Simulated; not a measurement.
Stepwise reaction of `Cl[SiH2]C[SiH2]Cl` with water, as a gas-phase model of exchange steps in deposition or etching. ΔE in kJ/mol.

Isolated molecules relaxed with PBE0-D4/def2-TZVP; ΔE leaves out vibrations. CCSD(T)/CBS adds triple-zeta CCSD(T) − MP2 to the extrapolated MP2 energy (def2 sets, frozen cores). This one scheme is used for every species. Functionals use def2-TZVPP. B3LYP here is the variant with VWN-RPA as its local correlation; programs differ in this. One conformer a species, not always the lowest.

| step | reaction | PBE-D4 | B3LYP-D4 | ωB97M-V | CCSD(T)/CBS |
| --- | --- | --- | --- | --- | --- |
| 1 | `Cl[SiH2]C[SiH2]Cl` + H₂O → `O[SiH2]C[SiH2]Cl` + HCl | 12.6 | 5.2 | 6.6 | 9.5 |
| 2 | `O[SiH2]C[SiH2]Cl` + H₂O → `O[SiH2]C[SiH2]O` + HCl | 0.5 | -6.6 | -4.9 | -1.8 |

Problem. By hand: ΔE of the 2 steps together at CCSD(T)/CBS.

Solution. (9.5) + (-1.8) = 7.7 kJ/mol, or 3.9 kJ/mol a step.

In ΔE each step is lower than the one before. PBE-D4 differs from CCSD(T)/CBS by 2.3 to 3.1 kJ/mol a step. Only this route is followed, and other bonds may react first. Isolated molecules leave out the surface, adducts and barriers. Largest T1 diagnostic: 0.011.

Wall-clock times of runs on species here (2 to 13 atoms): B97M-V/def2-TZVPP single point (3 runs), 0.55 to 21 s each on 2 threads; PBE0-D4/def2-TZVP relaxation (5 runs), 0.65 to 67 s each on 2 to 4 threads, plus one NVIDIA H100 GPU for 2 of the runs. They ran on AMD EPYC 7R13 or Arm Neoverse V2 (where recorded). Some hosts and some GPUs were shared, and the program was a development build.
